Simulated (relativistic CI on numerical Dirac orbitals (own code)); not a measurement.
**Fm XLVIII: computed level list**

These numbers are calculated, not measured: Dirac-Coulomb-Breit CI, KLI orbitals optimised for each configuration, model QED (radiative potential, 1s self-energy scaled to tabulated hydrogen-like ionisation energies), unscaled Slater integrals (own radial code, finite nucleus).

Configuration list (outside the closed core [Ar] 3d10): 4s2 4p6 4d10 4f7, 4s2 4p6 4d9 4f8, 4s2 4p6 4d10 4f6 5s, 4s2 4p5 4d10 4f8, 4s2 4p6 4d10 4f6 5p, 4s2 4p6 4d10 4f5 5s2, 4s 4p6 4d10 4f8, 4s2 4p6 4d10 4f6 6s, 4p6 4d10 4f9, 4p6 4d10 4f7 5s2. Levels of other configurations are missing.

```tsv
No.	Configuration	Term	J	E (cm⁻¹)	%	Next component (%)	jj configuration (%)
41	4s2 4p6 4d10 4f7	6G°	9/2	394894	21	17 2G°	4f5/2^4 4f7/2^3 (91)
42	4s2 4p6 4d10 4f7	6G°	11/2	400519	23	21 2I°	4f5/2^4 4f7/2^3 (91)
43	4s2 4p6 4d10 4f7	6F°	5/2	401283	25	17 4D°	4f5/2^4 4f7/2^3 (87)
44	4s2 4p6 4d10 4f7	4G°	7/2	401760	35	17 4H°	4f5/2^4 4f7/2^3 (91)
45	4s2 4p6 4d10 4f7	4K°	15/2	402924	27	22 2K°	4f5/2^4 4f7/2^3 (98)
46	4s2 4p6 4d10 4f7	4I°	13/2	405193	16	15 2I°	4f5/2^4 4f7/2^3 (91)
47	4s2 4p6 4d10 4f7	4I°	15/2	406071	26	21 6H°	4f5/2^4 4f7/2^3 (96)
48	4s2 4p6 4d10 4f7	2H°	9/2	408991	34	26 4I°	4f5/2^4 4f7/2^3 (93)
49	4s2 4p6 4d10 4f7	2L°	17/2	411529	32	24 2M°	4f5/2^4 4f7/2^3 (92)
50	4s2 4p6 4d10 4f7	2M°	19/2	412991	30	24 4L°	4f5/2^4 4f7/2^3 (97)
51	4s2 4p6 4d10 4f7	2I°	13/2	417090	41	26 4I°	4f5/2^4 4f7/2^3 (96)
52	4s2 4p6 4d10 4f7	6F°	3/2	417177	30	24 4D°	4f5/2^4 4f7/2^3 (81)
53	4s2 4p6 4d10 4f7	4L°	17/2	419424	36	28 4K°	4f5/2^4 4f7/2^3 (97)
54	4s2 4p6 4d10 4f7	4H°	9/2	420776	28	16 4G°	4f5/2^4 4f7/2^3 (93)
55	4s2 4p6 4d10 4f7	4H°	11/2	422257	28	18 4I°	4f5/2^4 4f7/2^3 (90)
56	4s2 4p6 4d10 4f7	4H°	13/2	423722	19	18 2I°	4f5/2^4 4f7/2^3 (89)
57	4s2 4p6 4d10 4f7	4G°	7/2	424896	20	20 4F°	4f5/2^4 4f7/2^3 (83)
58	4s2 4p6 4d10 4f7	4D°	1/2	429570	62	27 2P°	4f5/2^4 4f7/2^3 (82)
59	4s2 4p6 4d10 4f7	4D°	3/2	431020	37	24 4F°	4f5/2^4 4f7/2^3 (72)
60	4s2 4p6 4d10 4f7	4G°	5/2	433006	42	39 2F°	4f5/2^4 4f7/2^3 (82)
61	4s2 4p6 4d10 4f7	4H°	7/2	435098	23	19 4F°	4f5/2^4 4f7/2^3 (87)
62	4s2 4p6 4d10 4f7	2G°	7/2	444394	32	11 4G°	4f5/2^4 4f7/2^3 (51)
63	4s2 4p6 4d10 4f7	2I°	11/2	445004	23	19 2H°	4f5/2^4 4f7/2^3 (87)
64	4s2 4p6 4d10 4f7	4D°	5/2	447195	41	21 4P°	4f5/2^4 4f7/2^3 (92)
65	4s2 4p6 4d10 4f7	2I°	13/2	449296	21	20 2K°	4f5/2^4 4f7/2^3 (90)
66	4s2 4p6 4d10 4f7	4K°	15/2	452331	29	26 4L°	4f5/2^4 4f7/2^3 (94)
67	4s2 4p6 4d10 4f7	4H°	7/2	455436	21	19 2G°	4f5/2^4 4f7/2^3 (59)
68	4s2 4p6 4d10 4f7	4G°	9/2	458356	36	20 4F°	4f5/2^4 4f7/2^3 (82)
69	4s2 4p6 4d10 4f7	4L°	17/2	458895	29	27 2L°	4f5/2^4 4f7/2^3 (86)
70	4s2 4p6 4d10 4f7	4L°	19/2	464749	40	33 2M°	4f5/2^4 4f7/2^3 (80)
71	4s2 4p6 4d10 4f7	4G°	11/2	474198	30	20 2H°	4f5/2^4 4f7/2^3 (81)
72	4s2 4p6 4d10 4f7	4I°	9/2	478901	29	25 4G°	4f5/2^4 4f7/2^3 (69)
73	4s2 4p6 4d10 4f7	2D°	3/2	482317	30	20 4F°	4f5/2^4 4f7/2^3 (75)
74	4s2 4p6 4d10 4f7	6D°	9/2	483682	25	23 2G°	4f5/2^3 4f7/2^4 (75)
75	4s2 4p6 4d10 4f7	2F°	7/2	493780	23	18 4D°	4f5/2^4 4f7/2^3 (72)
76	4s2 4p6 4d10 4f7	4G°	11/2	496826	19	18 2I°	4f5/2^4 4f7/2^3 (74)
77	4s2 4p6 4d10 4f7	4D°	1/2	497062	43	27 2P°	4f5/2^4 4f7/2^3 (54)
78	4s2 4p6 4d10 4f7	2I°	13/2	498344	30	24 4H°	4f5/2^3 4f7/2^4 (53)
79	4s2 4p6 4d10 4f7	4N°	17/2	499137	28	24 6I°	4f5/2^3 4f7/2^4 (84)
80	4s2 4p6 4d10 4f7	4G°	5/2	500505	38	25 2F°	4f5/2^4 4f7/2^3 (64)
81	4s2 4p6 4d10 4f7	6P°	5/2	504404	27	15 4F°	4f5/2^3 4f7/2^4 (68)
82	4s2 4p6 4d10 4f7	4G°	11/2	506179	33	19 6I°	4f5/2^3 4f7/2^4 (67)
83	4s2 4p6 4d10 4f7	4D°	7/2	508054	35	22 2G°	4f5/2^4 4f7/2^3 (80)
84	4s2 4p6 4d10 4f7	6I°	15/2	509723	25	21 2K°	4f5/2^3 4f7/2^4 (77)
85	4s2 4p6 4d10 4f7	2Q°	23/2	514179	52	47 4N°	4f5/2^3 4f7/2^4 (99)
86	4s2 4p6 4d10 4f7	2L°	15/2	514179	40	13 2K°	4f5/2^4 4f7/2^3 (58)
87	4s2 4p6 4d10 4f7	4I°	9/2	519973	21	20 2G°	4f5/2^4 4f7/2^3 (72)
88	4s2 4p6 4d10 4f7	2G°	7/2	520449	18	13 4F°	4f5/2^3 4f7/2^4 (67)
89	4s2 4p6 4d10 4f7	2I°	13/2	520759	31	23 4I°	4f5/2^4 4f7/2^3 (49)
90	4s2 4p6 4d10 4f7	6D°	3/2	521896	25	21 4F°	4f5/2^3 4f7/2^4 (88)
91	4s2 4p6 4d10 4f7	4N°	21/2	525122	58	37 2N°	4f5/2^3 4f7/2^4 (95)
92	4s2 4p6 4d10 4f7	4L°	19/2	525677	47	35 4N°	4f5/2^3 4f7/2^4 (84)
93	4s2 4p6 4d10 4f7	4G°	5/2	528072	54	15 4F°	4f5/2^4 4f7/2^3 (54)
94	4s2 4p6 4d10 4f7	2Q°	25/2	528907	100		4f5/2^3 4f7/2^4 (100)
95	4s2 4p6 4d10 4f7	4L°	17/2	536572	64	15 2L°	4f5/2^3 4f7/2^4 (96)
96	4s2 4p6 4d10 4f7	2D°	5/2	537379	27	24 2F°	4f5/2^4 4f7/2^3 (67)
97	4s2 4p6 4d10 4f7	4H°	9/2	538298	26	21 4G°	4f5/2^3 4f7/2^4 (91)
98	4s2 4p6 4d10 4f7	4K°	13/2	539354	24	22 4H°	4f5/2^3 4f7/2^4 (73)
99	4s2 4p6 4d10 4f7	2I°	11/2	539925	26	23 4I°	4f5/2^4 4f7/2^3 (54)
100	4s2 4p6 4d10 4f7	4D°	1/2	540556	43	32 6F°	4f5/2^3 4f7/2^4 (86)
101	4s2 4p6 4d10 4f7	2D°	3/2	540814	36	30 4D°	4f5/2^4 4f7/2^3 (76)
102	4s2 4p6 4d10 4f7	6G°	13/2	546744	18	16 4K°	4f5/2^3 4f7/2^4 (89)
103	4s2 4p6 4d10 4f7	6H°	7/2	549902	19	19 4D°	4f5/2^3 4f7/2^4 (69)
104	4s2 4p6 4d10 4f7	2K°	13/2	550742	23	20 4K°	4f5/2^3 4f7/2^4 (68)
105	4s2 4p6 4d10 4f7	2H°	11/2	551071	23	19 6F°	4f5/2^3 4f7/2^4 (69)
106	4s2 4p6 4d10 4f7	4H°	11/2	554316	29	20 4I°	4f5/2^3 4f7/2^4 (89)
107	4s2 4p6 4d10 4f7	4G°	5/2	554569	38	17 4D°	4f5/2^3 4f7/2^4 (74)
108	4s2 4p6 4d10 4f7	2F°	7/2	555027	26	18 2G°	4f5/2^4 4f7/2^3 (62)
109	4s2 4p6 4d10 4f7	4I°	9/2	562938	26	23 2G°	4f5/2^4 4f7/2^3 (58)
110	4s2 4p6 4d10 4f7	4I°	15/2	564938	28	19 2K°	4f5/2^3 4f7/2^4 (77)
```

Energies count from the lowest computed level; ° marks odd parity. Filled j subshells are mostly left out of the jj labels.

The mean weight of the leading LS term, summed over parents, in these 70 levels is 32 %, and that of the leading jj configuration (from the same eigenvectors) 79 %, so jj coupling describes them better and the LS labels are nominal.

At this charge energies of transitions that change n are usually good to better than 1 %, and those within a shell (Δn = 0) to a few per cent.

LS names give the leading component of a level, which can be under half, so a name can repeat, a term be missing and a line seem to break the LS rules.

Run time: the run behind this took 10 s of wall time on one thread (processor not recorded).
